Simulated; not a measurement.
One change: `C[Te]C=N` becomes `N=C[Te][SiH3]`.

PBE0-D4/def2-TZVP geometries, multiplicity 1. Each molecule was computed in one conformer, which needn't be the lowest.

Elements past krypton have def2 core potentials.

```json
{"property": "HOMO–LUMO gap (PBE/def2-TZVPP) / eV", "`C[Te]C=N`": "3.65"}
{"property": "LUMO energy (ωB97M-V/def2-TZVPP) / eV", "`C[Te]C=N`": "1.20"}
{"property": "HOMO–LUMO gap (ωB97M-V/def2-TZVPP) / eV", "`C[Te]C=N`": "9.32"}
{"property": "HOMO–LUMO gap (B3LYP/def2-TZVPP) / eV", "`C[Te]C=N`": "5.05"}
{"property": "HOMO–LUMO gap (PBE0/def2-TZVPP) / eV", "`C[Te]C=N`": "5.50"}
{"property": "size of the dipole moment (B3LYP/def2-TZVPP) / D", "`C[Te]C=N`": "2.83"}
```

What does the change do to each property? (Best estimate.)

The calculation gave: 
```csv
property,`N=C[Te][SiH3]`,shift
HOMO–LUMO gap (PBE/def2-TZVPP) / eV,3.74,0.09
LUMO energy (ωB97M-V/def2-TZVPP) / eV,0.62,-0.58
HOMO–LUMO gap (ωB97M-V/def2-TZVPP) / eV,9.30,-0.02
HOMO–LUMO gap (B3LYP/def2-TZVPP) / eV,5.09,0.04
HOMO–LUMO gap (PBE0/def2-TZVPP) / eV,5.50,0.00
size of the dipole moment (B3LYP/def2-TZVPP) / D,1.53,-1.30
```

Dipoles are sizes alone; their direction can turn.

B3LYP here is the variant with VWN-RPA as its local correlation; programs differ in this.

Spin–orbit coupling is left out; it splits and shifts lone-pair levels of the heavy atoms by tenths of an eV.

Positive LUMOs are unbound, so they and the gaps depend on the basis.

Wall-clock times of runs on species here (9 atoms): PBE0-D4/def2-TZVPP single point (2 runs), 1.6 to 2 s each; wB97M-V/def2-TZVPP single point (2 runs), 6.5 to 7.5 s each; PBE0-D4/def2-TZVP relaxation (2 runs), 38 to 52 s each. They ran on 4 threads of Arm Neoverse V2. The hosts were shared, so the times are rough. The program was a development build.
